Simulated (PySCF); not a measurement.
Several molecules and their computed UV-vis stick spectra, shuffled. Method: TDDFT PBE0/def2-SVPD, vertical, gas phase, core orbitals frozen in the response (PySCF 2.14.0, density-fitted response routines). Geometries: PBE0-D3(BJ)/def2-SVP; one conformer of each isolated species. Triplets are in the Tamm–Dancoff approximation.

A. `CN[SiH2]/N=C/C(F)(F)C(F)(F)F`
B. `O=S(=O)(Cl)C(F)(F)F`
C. `[H]/N=C1\CC[C@H]1C(F)(F)F`
D. `C/C=N\O`

Lowest singlet levels (six at most, fewer where fewer were computed) with oscillator strengths:

1. 3.93 eV (f 0.000); 4.65 eV (f 0.030); 6.29 eV (f 0.001); 6.77 eV (f 0.076); 6.91 eV (f 0.051); 7.04 eV (f 0.005); T1 3.31 eV
2. 5.13 eV (f 0.002); 7.28 eV (f 0.043); 7.56 eV (f 0.089); 7.64 eV (f 0.025); 7.65 eV (f 0.007); 8.04 eV (f 0.001); T1 4.35 eV
3. 6.04 eV (f 0.002); 6.67 eV (f 0.003); 7.06 eV (f 0.182); 7.15 eV (f 0.087); 7.62 eV (f 0.001); 8.06 eV (f 0.017); T1 4.31 eV
4. 5.57 eV (f 0.003); 6.15 eV (f 0.005); 6.35 eV (f 0.065); 6.51 eV (f 0.002); 7.24 eV (f 0.006); 7.59 eV (f 0.158); T1 4.86 eV

Task: Match each spectrum to its molecule.

Result: 1 = A, 2 = C, 3 = D, 4 = B.
- A: S1 at 3.93 eV, HOMO-1→LUMO (59%), HOMO→LUMO (40%); Löwdin shares by element: HOMO nitrogen 61%, carbon 11% or more, silicon 8% (atoms not listed hold the other 20%); LUMO carbon 41% or more, nitrogen 34% or more, silicon 6% (atoms not listed hold the other 19%); HOMO -7.28 and LUMO -1.75 eV.
- B: S1 at 5.57 eV, HOMO→LUMO (98%); Löwdin shares by element: HOMO chlorine 54%, oxygen 44%; LUMO chlorine 43%, sulfur 26%, oxygen 21%; HOMO -9.97 and LUMO -2.71 eV.
- C: S1 at 5.13 eV, HOMO→LUMO (98%); Löwdin shares by element: HOMO nitrogen 54%, carbon 25% or more, hydrogen 8% or more; LUMO carbon 46% or more, nitrogen 30% (atoms not listed hold the other 24%); HOMO -7.86 and LUMO -0.81 eV.
- D: S1 at 6.04 eV, HOMO-1→LUMO (99%); Löwdin shares by element: HOMO oxygen 36%, carbon 30%, nitrogen 26%; LUMO carbon 42%, nitrogen 38%, oxygen 8%; HOMO -7.45 and LUMO 0.16 eV.

Cost: 4 timed runs behind this (TDDFT PBE0/def2-SVPD; inputs of 8 to 19 atoms) took 22 s to 2.1 min of wall time each, on 1 to 2 threads of various AMD EPYC, Arm Neoverse and Intel Xeon processors (where recorded). Some hosts were shared with other jobs, which can slow a run.
